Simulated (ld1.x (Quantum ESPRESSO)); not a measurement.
# Np: TM pseudisation with PBEsol, scalar-relativistic reference atom.

The input file (ld1.x (Quantum ESPRESSO) 7.5):

```
&input
   title='Np', zed=93., rel=1, dft='PBESOL', iswitch=3,
   config='[Rn] 5f4 6d2 7s1 7p0',
   nld=4, rlderiv=4.20, eminld=-4.0, emaxld=5.0, deld=0.02
 /
 &inputp
   pseudotype=2, tm=.true., lloc=-2, rcloc=3.30,
   nlcc=.false.,
   file_pseudopw='Np.UPF', file_wfcaegen='ae.wfc', file_wfcncgen='nc.wfc', file_beta='beta', file_chi='chi'
 /
4
7S  1  0   1.00   0.00  2.75  2.75  0.0
6P  2  1   6.00   0.00  2.45  2.45  0.0
6D  3  2   2.00   0.00  3.85  3.85  0.0
5F  4  3   4.00   0.00  1.65  1.65  0.0
 &test
   configts(1)='5f4 6p6 6d2 7s1 7p0'
 /
```

Command:

```bash
ld1.x < Np.in > Np.out
```

Output (shortened: banner, matrices, multipoles, cross overlaps and the repeated all-electron block are left out):

```
Program LD1 v.7.5
     --------------------------- All-electron run ----------------------------

     Np
     scalar relativistic calculation

     atomic number is 93.00
     dft =PBESOL   lsd =0 sic =0 latt =0  beta=0.20 tr2=1.0E-14
     Exchange-correlation= PBESOL
                           (   1   4  10   8   0   0   0)
     mesh =1293 r(mesh) = 101.23054 a.u. xmin = -7.00 dx = 0.01250
     1 Ry =  13.60569312 eV, c = 137.03599908

     n l     nl                  e(Ry)          e(Ha)          e(eV)
     1 0     1S 1( 2.00)     -8760.3880     -4380.1940   -119191.1503
     2 0     2S 1( 2.00)     -1644.7881      -822.3940    -22378.4819
     2 1     2P 1( 6.00)     -1360.3350      -680.1675    -18508.3002
     3 0     3S 1( 2.00)      -416.7738      -208.3869     -5670.4966
     3 1     3P 1( 6.00)      -338.0788      -169.0394     -4599.7967
     4 0     4S 1( 2.00)      -106.9002       -53.4501     -1454.4509
     4 1     4P 1( 6.00)       -81.2210       -40.6105     -1105.0682
     3 2     3D 1(10.00)      -271.1987      -135.5993     -3689.8461
     5 0     5S 1( 2.00)       -23.9006       -11.9503      -325.1844
     5 1     5P 1( 6.00)       -15.9111        -7.9555      -216.4810
     4 2     4D 1(10.00)       -55.8579       -27.9290      -759.9859
     6 0     6S 1( 2.00)        -3.6131        -1.8065       -49.1581
     5 2     5D 1(10.00)        -7.6291        -3.8145      -103.7986
     4 3     4F 1(14.00)       -29.1102       -14.5551      -396.0651
     6 1     6P 1( 6.00)        -1.7075        -0.8538       -23.2319
     5 3     5F 1( 4.00)        -0.2565        -0.1282        -3.4894
     6 2     6D 1( 2.00)        -0.1351        -0.0675        -1.8380
     7 0     7S 1( 1.00)        -0.2957        -0.1478        -4.0228
     7 1     7P 1( 0.00)        -0.0735        -0.0368        -1.0002

     final scf error:  8.4E-15 reached in  37 iterations

     Etot =  -57520.545509 Ry,  -28760.272755 Ha, -782606.890466 eV

     Ekin =   68058.103296 Ry,   34029.051648 Ha,  925977.667982 eV
     Encl = -145999.696219 Ry,  -72999.848110 Ha,-1986427.062806 eV
     Eh   =   21369.612777 Ry,   10684.806388 Ha,  290748.393599 eV
     Exc  =    -948.565363 Ry,    -474.282682 Ha,  -12905.889240 eV

     normalization and overlap integrals

     s(1S/1S) =  1.000000  <r> =   0.0134  <r2> =    0.0003  r(max) =   0.0080
     s(2S/2S) =  1.000000  <r> =   0.0563  <r2> =    0.0038  r(max) =   0.0476
     s(2P/2P) =  1.000000  <r> =   0.0527  <r2> =    0.0034  r(max) =   0.0410
     s(3S/3S) =  1.000000  <r> =   0.1454  <r2> =    0.0242  r(max) =   0.1343
     s(3P/3P) =  1.000000  <r> =   0.1500  <r2> =    0.0261  r(max) =   0.1377
     s(4S/4S) =  1.000000  <r> =   0.3146  <r2> =    0.1116  r(max) =   0.2989
     s(4P/4P) =  1.000000  <r> =   0.3395  <r2> =    0.1308  r(max) =   0.3222
     s(3D/3D) =  1.000000  <r> =   0.1365  <r2> =    0.0218  r(max) =   0.1127
     s(5S/5S) =  1.000000  <r> =   0.6524  <r2> =    0.4756  r(max) =   0.6172
     s(5P/5P) =  1.000000  <r> =   0.7354  <r2> =    0.6067  r(max) =   0.6907
     s(4D/4D) =  1.000000  <r> =   0.3521  <r2> =    0.1426  r(max) =   0.3222
     s(6S/6S) =  1.000000  <r> =   1.4365  <r2> =    2.3056  r(max) =   1.3230
     s(5D/5D) =  1.000000  <r> =   0.8614  <r2> =    0.8426  r(max) =   0.7826
     s(4F/4F) =  1.000000  <r> =   0.3474  <r2> =    0.1411  r(max) =   0.2808
     s(6P/6P) =  1.000000  <r> =   1.7869  <r2> =    3.6002  r(max) =   1.5760
     s(5F/5F) =  1.000000  <r> =   1.4242  <r2> =    2.5743  r(max) =   1.0176
     s(6D/6D) =  1.000000  <r> =   3.3887  <r2> =   14.0453  r(max) =   2.4107
     s(7S/7S) =  1.000000  <r> =   4.0649  <r2> =   18.7419  r(max) =   3.4639
     s(7P/7P) =  1.000000  <r> =   6.3120  <r2> =   46.1810  r(max) =   5.0400

     ------------------------ End of All-electron run ------------------------

     --------------------- Generating NC pseudopotential ---------------------

      Generating local potential from pseudized AE potential:
      Matching radius rcloc =   3.3000
      Enforcing V''(0)=0 (lloc=-2)

      Local pseudo, rcloc= 3.295 Estimated cut-off energy=     3.05 Ry

      Wfc   7S  rcut= 2.766  Using Troullier-Martins method

      Wfc   6P  rcut= 2.441  Using Troullier-Martins method

      Wfc   6D  rcut= 3.828  Using Troullier-Martins method

      Wfc   5F  rcut= 1.636  Using Troullier-Martins method

     ------------------- End of pseudopotential generation -------------------

     Computing logarithmic derivative in   4.20456
     Message from routine run_pseudo:
     Warning: convergence not achieved
     Computing logarithmic derivative in   4.20456
     Computing the partial wave expansion
     R is outside the sphere for l=    0 j= 0.00
     R is outside the sphere for l=    1 j= 0.00
     R is outside the sphere for l=    2 j= 0.00
     R is outside the sphere for l=    3 j= 0.00

     ---------------------- Testing the pseudopotential ----------------------

     Np
     scalar relativistic calculation

     atomic number is 93.00   valence charge is 13.00
     dft =PBESOL   lsd =0 sic =0 latt =0  beta=0.20 tr2=1.0E-14
     mesh =1293 r(mesh) = 101.23054 xmin = -7.00 dx = 0.01250

     n l     nl             e AE (Ry)        e PS (Ry)    De AE-PS (Ry)
     4 3     5F   1( 4.00)       -0.25647       -0.25646       -0.00001
     2 1     6P   1( 6.00)       -1.70751       -1.70751        0.00000
     3 2     6D   1( 2.00)       -0.13509       -0.13509        0.00000
     1 0     7S   1( 1.00)       -0.29567       -0.29567       -0.00000
     3 1     7P   1( 0.00)       -0.07351       -0.06793       -0.00558  !

     eps = 6.8E-10  iter =201

     Etot =  -57520.545509 Ry,  -28760.272755 Ha, -782606.890466 eV
     Etotps =   -84.687876 Ry,     -42.343938 Ha,   -1152.237255 eV

     Ekin =      59.622764 Ry,      29.811382 Ha,     811.209027 eV
     Encl =    -158.265469 Ry,     -79.132734 Ha,   -2153.311399 eV
     Ehrt =      76.176789 Ry,      38.088395 Ha,    1036.438015 eV
     Ecxc =     -10.877666 Ry,      -5.438833 Ha,    -147.998187 eV
     Epseu=     -51.344294 Ry,     -25.672147 Ha,    -698.574711 eV

     ---------------------- End of pseudopotential test ----------------------
```

Generation and configuration tests took about 3.8 s on one core of a shared server CPU.

Transferability test of the new file with ld1.x, input:

```
&input
   title='Np', zed=93., rel=1, dft='PBESOL', iswitch=2,
   config='[Rn] 5f4 6d2 7s1 7p0'
 /
 &test
   file_pseudo='Np.UPF', nconf=8,
   configts(1)='5f4 6p6 6d2 7s1 7p0',
   configts(2)='5f4 6p6 6d1 7s2 7p0',
   configts(3)='5f4 6p6 6d1 7s1 7p0',
   configts(4)='5f4 6p6 6d1 7s0 7p0',
   configts(5)='5f4 6p6 6d1.5 7s1.5 7p0',
   configts(6)='5f4 6p6 6d0 7s2 7p1',
   configts(7)='5f5 6p6 6d1 7s0 7p0',
   configts(8)='5f4 6p5 6d1 7s2 7p0'
 /
```

```bash
ld1.x < Np.test.in > Np.test.out
```

Pseudopotential blocks of its output, shortened (energy terms left out; the distinct warnings before each block abridged to one line each):

```
     Warning: convergence not achieved
     ---------------------- Testing the pseudopotential ----------------------

     n l     nl             e AE (Ry)        e PS (Ry)    De AE-PS (Ry)
     4 3     5F   1( 4.00)       -0.25647       -0.25646       -0.00001
     2 1     6P   1( 6.00)       -1.70751       -1.70751        0.00000
     3 2     6D   1( 2.00)       -0.13509       -0.13509        0.00000
     1 0     7S   1( 1.00)       -0.29567       -0.29567       -0.00000
     3 1     7P   1( 0.00)       -0.07351       -0.06793       -0.00558  !

     eps = 3.4E-10  iter =201

     Etot =  -57520.545509 Ry,  -28760.272755 Ha, -782606.890466 eV
     Etotps =   -84.687876 Ry,     -42.343938 Ha,   -1152.237255 eV

     ---------------------- End of pseudopotential test ----------------------

          Warning: convergence not achieved
     ---------------------- Testing the pseudopotential ----------------------

     n l     nl             e AE (Ry)        e PS (Ry)    De AE-PS (Ry)
     4 3     5F   1( 4.00)       -0.31530       -0.31688        0.00158
     2 1     6P   1( 6.00)       -1.76485       -1.76531        0.00046
     3 2     6D   1( 1.00)       -0.16804       -0.16755       -0.00048
     1 0     7S   1( 2.00)       -0.31875       -0.31811       -0.00064
     3 1     7P   1( 0.00)       -0.08168       -0.07485       -0.00683  !

     eps = 3.0E-09  iter =201

     Etot =  -57520.701257 Ry,  -28760.350628 Ha, -782609.009521 eV
     Etotps =   -84.843691 Ry,     -42.421845 Ha,   -1154.357222 eV
     dEtot_ae =      -0.155748 Ry
     dEtot_ps =      -0.155815 Ry,   Delta E=       0.000067 Ry

     ---------------------- End of pseudopotential test ----------------------

          Warning: convergence not achieved
     ---------------------- Testing the pseudopotential ----------------------

     n l     nl             e AE (Ry)        e PS (Ry)    De AE-PS (Ry)
     4 3     5F   1( 4.00)       -0.76828       -0.76422       -0.00406
     2 1     6P   1( 6.00)       -2.21988       -2.21668       -0.00320
     3 2     6D   1( 1.00)       -0.58276       -0.58091       -0.00185
     1 0     7S   1( 1.00)       -0.69663       -0.69605       -0.00059
     3 1     7P   1( 0.00)       -0.39237       -0.37861       -0.01376  !

     eps = 1.0E-09  iter =201

     Etot =  -57520.197390 Ry,  -28760.098695 Ha, -782602.154068 eV
     Etotps =   -84.340260 Ry,     -42.170130 Ha,   -1147.507698 eV
     dEtot_ae =       0.348119 Ry
     dEtot_ps =       0.347616 Ry,   Delta E=       0.000503 Ry

     ---------------------- End of pseudopotential test ----------------------

          ---------------------- Testing the pseudopotential ----------------------

     n l     nl             e AE (Ry)        e PS (Ry)    De AE-PS (Ry)
     4 3     5F   1( 4.00)       -1.28828       -1.28561       -0.00267
     2 1     6P   1( 6.00)       -2.74043       -2.73968       -0.00075
     3 2     6D   1( 1.00)       -1.05031       -1.05048        0.00016
     1 0     7S   1( 0.00)       -1.10798       -1.11248        0.00450
     3 1     7P   1( 0.00)       -0.74003       -0.71951       -0.02052  !

     eps = 8.6E-15  iter =  8

     Etot =  -57519.298051 Ry,  -28759.649025 Ha, -782589.917925 eV
     Etotps =   -83.439367 Ry,     -41.719684 Ha,   -1135.250423 eV
     dEtot_ae =       1.247459 Ry
     dEtot_ps =       1.248509 Ry,   Delta E=      -0.001050 Ry

     ---------------------- End of pseudopotential test ----------------------

          Warning: convergence not achieved
     ---------------------- Testing the pseudopotential ----------------------

     n l     nl             e AE (Ry)        e PS (Ry)    De AE-PS (Ry)
     4 3     5F   1( 4.00)       -0.28403       -0.28511        0.00108
     2 1     6P   1( 6.00)       -1.73443       -1.73489        0.00046
     3 2     6D   1( 1.50)       -0.15036       -0.15023       -0.00014
     1 0     7S   1( 1.50)       -0.30643       -0.30616       -0.00027
     3 1     7P   1( 0.00)       -0.07706       -0.07091       -0.00616  !

     eps = 4.4E-09  iter =201

     Etot =  -57520.624608 Ry,  -28760.312304 Ha, -782607.966659 eV
     Etotps =   -84.767036 Ry,     -42.383518 Ha,   -1153.314283 eV
     dEtot_ae =      -0.079099 Ry
     dEtot_ps =      -0.079160 Ry,   Delta E=       0.000061 Ry

     ---------------------- End of pseudopotential test ----------------------

          Warning: convergence not achieved
     ---------------------- Testing the pseudopotential ----------------------

     n l     nl             e AE (Ry)        e PS (Ry)    De AE-PS (Ry)
     4 3     5F   1( 4.00)       -0.49781       -0.50195        0.00413
     2 1     6P   1( 6.00)       -1.94504       -1.94995        0.00491
     3 2     6D   1( 0.00)       -0.29384       -0.29837        0.00453
     1 0     7S   1( 2.00)       -0.41308       -0.41758        0.00449
     3 1     7P   1( 1.00)       -0.14381       -0.13803       -0.00578  !

     eps = 2.7E-11  iter =201

     Etot =  -57520.583911 Ry,  -28760.291956 Ha, -782607.412955 eV
     Etotps =   -84.718096 Ry,     -42.359048 Ha,   -1152.648423 eV
     dEtot_ae =      -0.038402 Ry
     dEtot_ps =      -0.030220 Ry,   Delta E=      -0.008182 Ry

     ---------------------- End of pseudopotential test ----------------------

          ---------------------- Testing the pseudopotential ----------------------

     n l     nl             e AE (Ry)        e PS (Ry)    De AE-PS (Ry)
     4 3     5F   1( 5.00)       -0.46832       -0.44699       -0.02133  !
     2 1     6P   1( 6.00)       -1.98004       -1.96847       -0.01157  !
     3 2     6D   1( 1.00)       -0.45290       -0.45452        0.00162
     1 0     7S   1( 0.00)       -0.60527       -0.61112        0.00585  !
     3 1     7P   1( 0.00)       -0.33803       -0.32977       -0.00826  !

     eps = 7.1E-15  iter = 12

     Etot =  -57520.162978 Ry,  -28760.081489 Ha, -782601.685867 eV
     Etotps =   -84.287946 Ry,     -42.143973 Ha,   -1146.795930 eV
     dEtot_ae =       0.382531 Ry
     dEtot_ps =       0.399930 Ry,   Delta E=      -0.017399 Ry

     ---------------------- End of pseudopotential test ----------------------

          Warning: convergence not achieved
     Warning: n=4, l=3 expected 0 nodes, found 1
     ---------------------- Testing the pseudopotential ----------------------

     n l     nl             e AE (Ry)        e PS (Ry)    De AE-PS (Ry)
     4 3     5F   1( 4.00)       -1.02798       -1.00687       -0.02112  !
     2 1     6P   1( 5.00)       -2.44426       -2.42314       -0.02112  !
     3 2     6D   1( 1.00)       -0.71889       -0.70282       -0.01607  !
     1 0     7S   1( 2.00)       -0.78620       -0.77955       -0.00664  !
     3 1     7P   1( 0.00)       -0.44347       -0.42013       -0.02334  !

     eps = 5.2E-12  iter =201

     Etot =  -57518.609608 Ry,  -28759.304804 Ha, -782580.551186 eV
     Etotps =   -82.755897 Ry,     -41.377949 Ha,   -1125.951340 eV
     dEtot_ae =       1.935901 Ry
     dEtot_ps =       1.931979 Ry,   Delta E=       0.003922 Ry

     ---------------------- End of pseudopotential test ----------------------
```
